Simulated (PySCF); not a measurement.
Ionisation energy of Th⁵⁶⁺ by level of theory

Th⁵⁶⁺ [Ar] 3d10 4s2 4p4 [4p1/2^2 4p3/2^2, M_J = 2] → Th⁵⁷⁺ [Ar] 3d10 4s2 4p3 [4p1/2^2 4p3/2^1, M_J = 3/2], as a difference of total energies. Computed with PySCF 2.14 in an even-tempered Gaussian basis (16 s from 9.2 bohr⁻², ratio 2.8; 14 p from 12 bohr⁻², ratio 2.8; 8 d from 21 bohr⁻², ratio 2.8; 4 f from 52 bohr⁻², ratio 3), with the two-component X2C-1e Hamiltonian. Correlated levels: [Ne] frozen; the 78 highest virtual spinors dropped. "Screened" scales the spin-orbit matrix elements by Boettger's factors to mimic the two-electron term; Breit and QED terms are absent.

```tsv
method	ionisation energy (eV)
GHF (spin-free)	3578.7
GMP2 (spin-free)	3580.1
GHF (screened spin-orbit)	3514.6
GMP2 (screened spin-orbit)	3515.6
```

Breit and QED terms and the two-electron picture change are absent.

The spin-free rows relax to the high-spin LS determinant and lack the spin-orbit shift.

The labels give the starting determinants; with spin-orbit coupling the two ends relaxed to ⟨J²⟩ = 6.00, ⟨L²⟩ = 3.42, ⟨S²⟩ = 1.50 and ⟨J²⟩ = 3.75, ⟨L²⟩ = 2.71, ⟨S²⟩ = 1.58.

For comparison: 3522 ± 5 eV (theoretical estimate listed by NIST; NIST Atomic Spectra Database, ionization energies).
